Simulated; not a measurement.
Relaxation of Cl2H2OSn (6 atoms, charge 0, multiplicity 1), to a largest force component of 0.03 eV/Å in at most 50 steps.

Method: RKS CAM-B3LYP-D4/def2-SVP.

```xyz
6
Properties=species:S:1:pos:R:3:forces:R:3
Sn -0.030 -0.036 0.330 1.28 0.05 0.74
H 0.527 -0.059 1.947 -1.29 -0.07 0.19
Cl 2.326 0.087 0.050 0.01 0.05 -0.93
O -1.022 1.516 -0.318 0.02 -0.03 0.00
H -1.374 1.407 -1.212 0.00 0.01 0.00
Cl -0.935 -1.914 -0.700 -0.02 -0.01 0.00
```

Question: Where does it end, and by what steps?

Answer: The run converged. The force dipped under the threshold on the way, but the program's further checks kept it going. After 12 steps the energy has fallen by 0.598 eV; Cl3 moved furthest, 0.51 Å.

| step | energy less start (eV) | largest force component (eV/Å) | accepted |
| --- | --- | --- | --- |
| 0 | 0.0000 | 1.288 | yes |
| 1 | -0.3766 | 0.682 | yes |
| 2 | -0.5433 | 0.604 | yes |
| 3 | -0.5860 | 0.066 | yes |
| 4 | -0.5653 | 1.570 | no |
| 5 | -0.5915 | 0.152 | yes |
| 6 | -0.5424 | 2.023 | no |
| 7 | -0.5947 | 0.066 | yes |
| 8 | -0.5968 | 0.042 | yes |
| 9 | -0.5967 | 0.394 | no |
| 10 | -0.5978 | 0.021 | yes |
| 11 | -0.5982 | 0.107 | yes |
| 12 | -0.5984 | 0.002 | yes |

```xyz
6
Properties=species:S:1:pos:R:3
Sn 0.071 -0.059 0.398
H 0.039 -0.088 2.088
Cl 2.234 0.175 -0.446
O -1.008 1.451 -0.219
H -1.060 1.538 -1.180
Cl -0.784 -2.015 -0.544
```

Whether the end is a true minimum wasn't checked by a vibrational analysis.

The run took 54 s on 2 threads of Intel(R) Xeon(R) Platinum 8259CL CPU @ 2.50GHz (Skylake/Cascade Lake) (shared host), peak memory 0.25 GiB.
